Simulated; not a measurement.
```yaml
crystal:
  periodic: [false, false, false]
  atoms:
    - {symbol: C, position_ang: [-0.786465, 1.788375, -1.068221]}
    - {symbol: C, position_ang: [-0.273358, 0.625810, -0.375780]}
    - {symbol: C, position_ang: [0.155630, -0.345363, 0.202606]}
    - {symbol: Si, position_ang: [0.804066, -1.800812, 1.070134]}
    - {symbol: H, position_ang: [-0.095414, 2.630134, -0.978196]}
    - {symbol: H, position_ang: [-1.749848, 2.094196, -0.652814]}
    - {symbol: H, position_ang: [-0.926902, 1.576708, -2.131083]}
    - {symbol: H, position_ang: [0.229837, -3.037927, 0.482952]}
    - {symbol: H, position_ang: [0.442614, -1.735280, 2.508894]}
    - {symbol: H, position_ang: [2.282939, -1.846840, 0.944407]}
basis:
  gaussian: {orbitals: 6-31G, fitting: {mean_field: cc-pVTZ-jkfit}}
hamiltonian: {xc: {name: B2PLYP}, dispersion: d4}
scf: {lower_state_search: light}
output: {forces: true}
```

```sh
$ dft run in.yaml --threads 2 --pin off --events-out ev --progress --plain --max-ram 4352MiB
```

(1) How does the program answer? (An estimate is asked.)

Answers

(1) Computed: The program refused the input.
```
Error: invalid value for `hamiltonian.dispersion`: no damping is tabulated for this functional; type it, or the functional that lends it
```
